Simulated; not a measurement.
Basis-set series for C2H6FInS, SMILES `C[CH2][In]([F])[SH]`. The species carries charge 0 and has multiplicity 1. In: def2 effective core potential. The structure was optimised at the PBE0-D4/def2-TZVP level. It is one conformer, not always the lowest.

| functional | basis | functions | energy (Eh) | HOMO (eV) | LUMO (eV) |
| --- | --- | --- | --- | --- | --- |
| PBE0-D4 | def2-TZVPP | 269 | -767.82255 | -7.64 | -1.23 |
| PBE0-D4 | def2-QZVPP | 503 | -767.84693 | -7.66 | -1.33 |
| ωB97M-V | def2-TZVPP | 269 | -768.00079 | -9.84 | 0.36 |
| ωB97M-V | def2-QZVPP | 503 | -768.02431 | -9.87 | 0.25 |

Problem. Give the rows for def2-SVP. (Estimate.)

Solution. The program gave:
| functional | basis | functions | energy (Eh) | HOMO (eV) | LUMO (eV) |
| --- | --- | --- | --- | --- | --- |
| PBE0-D4 | def2-SVP | 116 | -767.45835 | -7.50 | -1.02 |
| ωB97M-V | def2-SVP | 116 | -767.62885 | -9.68 | 0.64 |

Positive LUMOs are unbound and depend on the basis.

Wall-clock times of runs on this molecule (11 atoms): PBE0-D4/def2-SVP single point, 2.5 s; PBE0-D4/def2-QZVPP single point, 19 s; wB97M-V/def2-TZVPP single point, 25 s; PBE0-D4/def2-TZVP vibrational analysis, 6.2 min. They ran on 4 threads (processor not recorded). The program was a development build.
